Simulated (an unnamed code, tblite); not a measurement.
Forces on `CN(C)c1cc2sc(-c3cc4sc(-c5cc6sc(-c7cc8sc(C#N)cc8s7)cc6s5)cc4s3)cc2s1` at its r2SCAN-D4/def2-SVP geometry. Total charge 0; singlet.

The xTB rows come from tblite. Single mean-field runs in def2-SVP are fitted with def2-universal-jkfit.

GFN2-xTB (tblite), largest force 2.43 eV/Å:

```xyz
51
positions Å, forces eV/Å
C    -1.053   -3.955   10.893   -0.092    0.051    0.215
N    -0.128   -4.503    9.925   -0.015    0.147   -0.192
C     1.028   -5.234   10.398    0.095   -0.135    0.058
C    -0.099   -3.920    8.687   -0.207    0.392   -0.179
C    -0.959   -2.952    8.175    0.337   -0.341    0.038
C    -0.631   -2.645    6.832    0.186   -0.208    0.167
S    -1.278   -1.564    5.643    0.080   -0.086    0.008
C    -0.060   -2.056    4.460    0.279   -0.227   -0.055
C    -0.059   -1.470    3.151   -0.295    0.228    0.011
C    -0.952   -0.541    2.618    0.215   -0.211    0.101
C    -0.618   -0.200    1.291    0.208   -0.254    0.197
S    -1.292    0.858    0.094    0.124   -0.106    0.008
C    -0.039    0.415   -1.068    0.308   -0.240   -0.010
C    -0.036    1.007   -2.374   -0.300    0.212    0.000
C    -0.953    1.903   -2.919    0.227   -0.200    0.105
C    -0.605    2.266   -4.236    0.208   -0.225    0.167
S    -1.291    3.308   -5.439    0.141   -0.098   -0.034
C     0.000    2.920   -6.576    0.350   -0.227   -0.033
C     0.031    3.514   -7.885    0.329   -0.156   -0.118
C     1.021    3.376   -8.855   -0.218    0.057    0.158
C     0.710    4.105  -10.022   -0.213    0.004    0.285
S     1.493    4.353  -11.545   -0.099    0.060    0.043
C     0.181    5.399  -12.080   -0.375    0.187    0.021
C     0.224    5.982  -13.362    0.059    0.671   -1.480
N     0.268    6.462  -14.427   -0.102   -0.994    2.217
C    -0.817    5.540  -11.121    0.258   -0.031   -0.229
C    -0.509    4.807   -9.959    0.200   -0.031   -0.217
S    -1.287    4.549   -8.430    0.171   -0.076   -0.011
C     0.914    2.020   -6.033   -0.159    0.168   -0.078
C     0.570    1.659   -4.717   -0.215    0.221   -0.164
S     1.259    0.620   -3.509   -0.157    0.087    0.007
C     0.853   -0.515   -0.536   -0.187    0.201   -0.107
C     0.522   -0.855    0.790   -0.223    0.254   -0.178
S     1.196   -1.914    1.991   -0.161    0.106    0.010
C     0.800   -3.017    4.985   -0.185    0.169   -0.066
C     0.471   -3.341    6.316   -0.172    0.285   -0.251
S     1.132   -4.417    7.517   -0.287    0.175    0.076
H    -0.798   -2.916   11.186   -0.037   -0.359   -0.102
H    -2.076   -3.954   10.483    0.360   -0.039    0.081
H    -1.049   -4.585   11.793    0.026    0.189   -0.271
H     1.345   -5.972    9.642   -0.138    0.313    0.174
H     1.893   -4.578   10.624   -0.346   -0.176   -0.099
H     0.758   -5.789   11.307    0.052    0.208   -0.248
H    -1.769   -2.494    8.741    0.415   -0.210   -0.392
H    -1.801   -0.143    3.177    0.468   -0.206   -0.319
H    -1.828    2.264   -2.375    0.469   -0.179   -0.304
H     1.923    2.781   -8.709   -0.466    0.327   -0.135
H    -1.708    6.149  -11.280    0.430   -0.319    0.135
H     1.783    1.647   -6.577   -0.459    0.178    0.343
H     1.698   -0.918   -1.098   -0.455    0.218    0.321
H     1.621   -3.454    4.413   -0.434    0.227    0.326
```

PBE-D4/def2-SVP (unnamed code), largest force 0.99 eV/Å:

```
C 0.135 -0.092 -0.115
N -0.012 -0.043 0.138
C -0.139 0.099 -0.050
C 0.048 -0.063 -0.039
C -0.041 0.065 -0.048
C -0.130 0.083 0.040
S -0.162 0.158 -0.044
C -0.070 0.075 -0.052
C 0.051 -0.063 0.044
C -0.033 0.035 -0.021
C -0.108 0.072 0.010
S -0.150 0.144 -0.037
C -0.055 0.054 -0.050
C 0.052 -0.067 0.058
C -0.036 0.042 -0.030
C -0.118 0.067 0.017
S -0.172 0.158 -0.048
C -0.065 0.063 -0.065
C -0.061 -0.014 0.099
C 0.041 -0.003 -0.051
C 0.125 -0.069 -0.028
S 0.221 -0.058 -0.113
C 0.052 -0.009 -0.114
C -0.015 -0.325 0.706
N 0.033 0.406 -0.899
C -0.059 0.026 0.066
C -0.135 0.050 0.052
S -0.205 0.062 0.121
C 0.046 -0.033 0.027
C 0.117 -0.081 -0.005
S 0.170 -0.136 0.033
C 0.036 -0.031 0.017
C 0.109 -0.085 0.005
S 0.150 -0.127 0.035
C 0.053 -0.050 0.028
C 0.125 -0.106 -0.007
S 0.181 -0.146 0.008
H 0.039 0.237 0.077
H -0.248 0.012 -0.079
H -0.013 -0.137 0.221
H 0.088 -0.169 -0.176
H 0.200 0.125 0.055
H -0.046 -0.142 0.219
H -0.158 0.091 0.109
H -0.150 0.070 0.103
H -0.170 0.071 0.108
H 0.187 -0.123 0.033
H -0.181 0.127 -0.035
H 0.164 -0.067 -0.111
H 0.153 -0.070 -0.105
H 0.157 -0.084 -0.110
```

r2SCAN-D4/def2-SVP (unnamed code), largest force 0.04 eV/Å:

```
C 0.015 -0.012 -0.007
N -0.002 0.014 -0.001
C 0.007 -0.007 0.001
C -0.004 -0.011 0.003
C -0.002 0.006 -0.006
C 0.013 -0.012 -0.004
S 0.010 -0.003 -0.011
C -0.005 -0.005 0.002
C -0.009 0.009 -0.017
C 0.007 -0.009 0.009
C 0.028 -0.023 -0.012
S 0.029 -0.007 -0.009
C 0.006 -0.019 0.008
C -0.009 0.005 -0.003
C 0.007 -0.001 0.000
C 0.019 -0.018 -0.006
S 0.018 0.002 -0.007
C -0.005 -0.009 0.003
C 0.001 -0.007 0.000
C -0.001 0.002 -0.008
C -0.007 -0.004 0.003
S 0.008 0.015 0.005
C -0.014 -0.022 -0.008
C -0.001 0.001 0.002
N 0.000 -0.001 -0.001
C 0.007 0.012 0.015
C 0.002 -0.006 -0.007
S -0.002 0.000 0.002
C 0.004 0.005 0.011
C -0.017 0.013 0.001
S -0.013 0.002 0.007
C -0.007 0.013 -0.005
C -0.029 0.016 0.013
S -0.028 0.019 0.013
C 0.007 0.001 0.005
C -0.015 0.015 0.000
S -0.008 0.004 0.008
H 0.000 0.003 0.000
H 0.000 -0.001 0.001
H 0.000 -0.001 -0.004
H -0.003 0.011 0.006
H -0.007 -0.004 -0.002
H -0.003 0.000 -0.001
H 0.010 -0.007 -0.001
H 0.026 -0.013 -0.012
H 0.011 -0.004 -0.004
H -0.001 0.002 0.004
H 0.006 0.002 -0.006
H -0.018 0.011 0.001
H -0.021 0.014 0.010
H -0.012 0.007 0.008
```

Wall-clock times with 51 atoms in the input: PBE-D4/def2-SVP single point in the unnamed code, 12 s on one NVIDIA H100 GPU, with 2 threads; r2SCAN-D4/def2-SVP single point in the unnamed code, 12 s on one NVIDIA H100 GPU, with 2 threads. They ran on 2 threads of AMD EPYC 7R13, plus one NVIDIA H100 GPU. The hosts and some GPUs were shared with other jobs. The unnamed code was a development build.
